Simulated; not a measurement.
Program: an electronic-structure code. Geometries: PBE0-D4/def2-TZVP. ΔE: electronic, gas phase. CBS: MP2 limit from def2 TZ/QZ plus the TZ coupled-cluster correction, frozen cores. DFT in def2-TZVPP. HSE06 is defined as in plane-wave codes. For Ga, Se outer-core shells are correlated without core-valence functions, which leaves a few kJ/mol of doubt a bond. Scalar relativity is left out up to krypton. One conformer a species, not always the lowest.

Consider the formal exchange of groups at the Se–Ga bond: `[GaH2][SeH]` + `C[SiH](F)Cl` → `C[Si](F)(Cl)[SeH]` + `[GaH3]`.

Problem. Is it downhill or uphill in electronic energy at CCSD(T)/CBS, and by how much? (Best estimate.)

Solution. Computed: Uphill: ΔE = +58.3 kJ/mol.

Problem. What do these levels give: LDA (SPW92), PBE-D4, PBE0-D4, HSE06-D4, BHLYP-D4, PBE-QIDH, PBE0, LC-ωPBE, MP2/def2-SVP, CCSD/def2-SVP, HF/def2-TZVPP, MP2/def2-TZVPP? (An estimate is asked.)

Solution. Computed: LDA (SPW92) 54.3, PBE-D4 53.4, PBE0-D4 54.4, HSE06-D4 54.8, BHLYP-D4 58.4, PBE-QIDH 58.4, PBE0 59.0, LC-ωPBE 53.8, MP2/def2-SVP 63.9, CCSD/def2-SVP 66.5, HF/def2-TZVPP 69.1, MP2/def2-TZVPP 57.6 kJ/mol.

Problem. What do rigid-rotor, harmonic-oscillator terms from PBE0-D4/def2-TZVP frequencies (298.15 K, 1 bar) make of the CCSD(T)/CBS value? (Best estimate.)

Solution. Computed: ΔZPE = -7.4 kJ/mol, ΔH = +53.6 kJ/mol, ΔS = -16 J/(mol·K), ΔG = +58.5 kJ/mol.

Largest T1 diagnostic among the species: 0.013.

In def2-TZVPP, CCSD(T) changes the Hartree–Fock value by −9.4 kJ/mol (the triples alone add −1.3 kJ/mol) and MP2 changes it by −11.5 kJ/mol. At CCSD(T), def2-SVP lies +7.6 kJ/mol from the extrapolated value and def2-TZVPP +1.4 kJ/mol.

Wall times of runs on species here (4 to 9 atoms): HSE06-D4/def2-TZVPP single point (2 runs), 1 to 2.1 s each on 2 threads; PBE0-D4/def2-TZVPP single point (4 runs), 0.75 to 7.5 s each on 2 to 4 threads; PBE0-D4/def2-TZVP relaxation (4 runs), 2.3 to 57 s each on 2 to 4 threads; PBE0-D4/def2-TZVP vibrational analysis (4 runs), 14 s to 5.4 min each on 2 to 4 threads. The processor was Arm Neoverse N1 (where recorded). Some hosts were shared, and the program was a development build.
